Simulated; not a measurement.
Results of a calculation; reference values are marked as such.
Kinetic energies: the exact non-interacting value of the Kohn-Sham orbitals and orbital-free approximations, as 100 (|E| - |E exact|)/|E exact|, negative where the magnitude is too small. Species: Bi4+ [Xe] 4f14 5d10 6s1; Fr+ [Rn]; Cs51+ [He] 2s2; Zn+ [Ar] 3d10 4s1. Level of theory: non-relativistic Kohn-Sham, exchange-only PBE, spin-polarised, spherical densities, point nucleus (a radial shooting solver on a logarithmic mesh with Libxc functionals). Every spin shell is full or empty, so the densities are truly spherical. Functionals are evaluated on that one density, not self-consistently.

exact (hartree): Bi4+ 20091.1; Fr+ 22474.2; Cs51+ 3695.26; Zn+ 1777.46
Thomas-Fermi: Bi4+ -4.55; Fr+ -4.48; Cs51+ -11.29; Zn+ -6.36
von Weizsacker: Bi4+ -65.03; Fr+ -65.59; Cs51+ -13.78; Zn+ -50.63
TF + vW: Bi4+ +30.42; Fr+ +29.93; Cs51+ +74.93; Zn+ +43.01
TF + vW/9: Bi4+ -0.67; Fr+ -0.65; Cs51+ -1.71; Zn+ -0.87
TF + vW/5: Bi4+ +2.44; Fr+ +2.40; Cs51+ +5.96; Zn+ +3.51
LC94: Bi4+ +0.03; Fr+ +0.04; Cs51+ -1.64; Zn+ -0.11
APBEK: Bi4+ +0.05; Fr+ +0.06; Cs51+ -1.61; Zn+ -0.02
revAPBEK: Bi4+ +0.19; Fr+ +0.19; Cs51+ -0.87; Zn+ +0.22
Perdew 92: Bi4+ -0.66; Fr+ -0.65; Cs51+ -1.69; Zn+ -0.86
Thakkar: Bi4+ -0.78; Fr+ -0.79; Cs51+ -1.49; Zn+ -0.56
Pearson: Bi4+ -0.82; Fr+ -0.80; Cs51+ -5.58; Zn+ -1.30
PG1: Bi4+ +12.24; Fr+ +12.02; Cs51+ +40.62; Zn+ +18.49
DePristo-Kress: Bi4+ -0.19; Fr+ -0.18; Cs51+ -2.75; Zn+ -0.20
Ernzerhof: Bi4+ -0.46; Fr+ -0.45; Cs51+ +0.19; Zn+ -0.49

Timing: 4 timed runs behind this took 0.16 to 0.67 s of wall time each, on one thread (processor not recorded).
